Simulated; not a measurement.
Rf+, 103 electrons, occupied as [Rn] 5f14 6d1 7s2.

All-electron calculation, Dirac Kohn-Sham, PBEsol, spin-unpolarised, spherical densities, finite nucleus; open shells fill j = l - 1/2 first; Fermi nuclear charge, rms radius 5.95 fm (estimated from 0.836 A^(1/3) + 0.57 fm). Program: a radial shooting solver on a logarithmic mesh with Libxc functionals.

Energy parts (eV):
total: -1053187.06
kinetic: 1396894.73
electron-nucleus: -2818079.49
Hartree: 384229.52
exchange-correlation: -16231.82

Orbitals (lengths in bohr, moments of r in powers of bohr; <r^-3> diverges for s and p1/2):
orbital,occ.,eigenvalue (eV),<r^-3>,<r>,<r^4>,small-component weight
1s1/2,2,-157081.1,-,0.01125,9.903e-08,1.71e-01
2s1/2,2,-30824.05,-,0.04626,0.00001251,4.13e-02
2p1/2,2,-29917.49,-,0.03663,6.797e-06,4.17e-02
2p3/2,4,-22729.61,55690,0.04864,0.00001646,3.32e-02
3s1/2,2,-8079.547,-,0.1214,0.0004455,1.44e-02
3p1/2,2,-7648.894,-,0.1130,0.0003666,1.44e-02
3p3/2,4,-5940.812,14600,0.1344,0.0006950,1.19e-02
3d3/2,4,-5264.158,2631,0.1151,0.0004256,1.18e-02
3d5/2,6,-4946.747,1864,0.1211,0.0005052,1.12e-02
4s1/2,2,-2206.411,-,0.2613,0.008550,5.48e-03
4p1/2,2,-2002.008,-,0.2576,0.008399,5.40e-03
4p3/2,4,-1530.158,4119,0.2978,0.01470,4.42e-03
4d3/2,4,-1208.887,715.4,0.2904,0.01440,4.20e-03
4d5/2,6,-1127.232,490.4,0.3016,0.01661,3.98e-03
4f5/2,6,-703.8535,129.6,0.2827,0.01470,3.63e-03
4f7/2,8,-680.6491,119.0,0.2880,0.01572,3.54e-03
5s1/2,2,-528.3812,-,0.5259,0.1337,1.97e-03
5p1/2,2,-441.3969,-,0.5389,0.1511,1.86e-03
5p3/2,4,-314.6728,1097,0.6223,0.2689,1.48e-03
5d3/2,4,-187.6168,166.0,0.6731,0.3955,1.24e-03
5d5/2,6,-169.1148,111.2,0.7008,0.4661,1.16e-03
5f5/2,6,-26.9457,17.54,0.9285,2.148,6.92e-04
5f7/2,8,-23.9581,15.58,0.9585,2.517,6.56e-04
6s1/2,2,-84.7840,-,1.144,3.076,4.92e-04
6p1/2,2,-57.6666,-,1.259,4.732,4.03e-04
6p3/2,4,-37.1268,162.7,1.532,10.66,2.69e-04
6d3/2,1,-10.0031,10.52,2.356,77.25,1.08e-04
6d5/2,0,-8.8973,6.387,2.532,103.4,9.19e-05
7s1/2,2,-12.4181,-,3.032,158.6,6.56e-05

The highest occupied level is 6d3/2 at -10.003 eV. For comparison, the ionisation energy in NIST's Atomic Spectra Database is 14.35 eV (theoretical). In exact Kohn-Sham theory the highest level is minus the ionisation energy, but local and semilocal functionals leave it too shallow, through self-interaction and a potential that decays too fast; potentials with the right tail come closer. The electron density at the nucleus is 1.716e+07 e/bohr^3. The density falls to 0.001 e/bohr^3 at r = 4.54 bohr. Summed over all electrons, <r^2> = 71.14 bohr^2, which gives a Langevin (diamagnetic) susceptibility term of -56.3 x 10^-6 cm^3/mol.

Beside tabulated values, note that spin-unpolarised runs miss the spin-polarisation part of the exchange energy of open shells.

Timing: the calculation behind this took 0.29 s (wall time) on one thread (processor not recorded).
